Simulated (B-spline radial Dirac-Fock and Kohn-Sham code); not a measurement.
**EELS cross sections of the Fm N6 (4f5/2) edge**

System: the Fm atom, [Rn] 5f12 7s2. The computed values come from an atomic code on a B-spline grid: the first Born approximation with generalised oscillator strengths from a Dirac-Hartree-Slater potential (longitudinal and transverse terms; continuum final states only, so no white lines or fine structure). The edge is taken at 599.6 eV (orbital energy of the model).

The run's input, task.json:

```json
{"items": [{
  "Z": 100,
  "q": 0,
  "cfg": [[1, 0, 2], [2, 0, 2], [2, 1, 6], [3, 0, 2], [3, 1, 6], [3, 2, 10], [4, 0, 2], [4, 1, 6], [4, 2, 10], [4, 3, 14], [5, 0, 2], [5, 1, 6], [5, 2, 10], [5, 3, 12], [6, 0, 2], [6, 1, 6], [7, 0, 2]],
  "A": 257,
  "rrms": 5.8852,
  "do": "eels",
  "beams": [[60, 10], [60, 20], [80, 5], [80, 10], [80, 50], [100, 100], [120, 5], [120, 20], [200, 5], [200, 10], [200, 20], [300, 10], [300, 20], [300, 50]]
}]}
```

Run with: `python xray2_run.py task.json out`

Generalised oscillator strength df/dE of the whole subshell in 10⁻³ per eV, against momentum transfer:

| q (1/a₀) | 30 eV above | 50 eV above | 150 eV above | 300 eV above |
| --- | --- | --- | --- | --- |
| 0.0400 | 0.437 | 0.859 | 13.3 | 12.2 |
| 0.0695 | 0.438 | 0.860 | 13.3 | 12.2 |
| 0.121 | 0.439 | 0.860 | 13.3 | 12.2 |
| 0.210 | 0.443 | 0.863 | 13.2 | 12.2 |
| 0.365 | 0.455 | 0.871 | 13.2 | 12.1 |
| 0.634 | 0.490 | 0.894 | 12.9 | 12.0 |
| 1.10 | 0.589 | 0.963 | 12.3 | 11.6 |
| 1.91 | 0.830 | 1.13 | 10.6 | 10.6 |
| 3.33 | 1.18 | 1.37 | 6.94 | 7.94 |
| 5.78 | 0.961 | 1.08 | 2.57 | 3.42 |
| 10.0 | 0.251 | 0.273 | 0.459 | 0.603 |
| 17.5 | 0.0373 | 0.0402 | 0.0636 | 0.0856 |
| 30.3 | 0.00355 | 0.00386 | 0.00489 | 0.00620 |

As q goes to zero the values tend to the optical oscillator strength. At 300 eV above the edge the largest value on this grid is at q = 0.0400 per a₀; a free electron at rest would take up the loss of 900 eV at q = 8.13 per a₀, where the Bethe ridge forms once the loss is well above the edge energy.
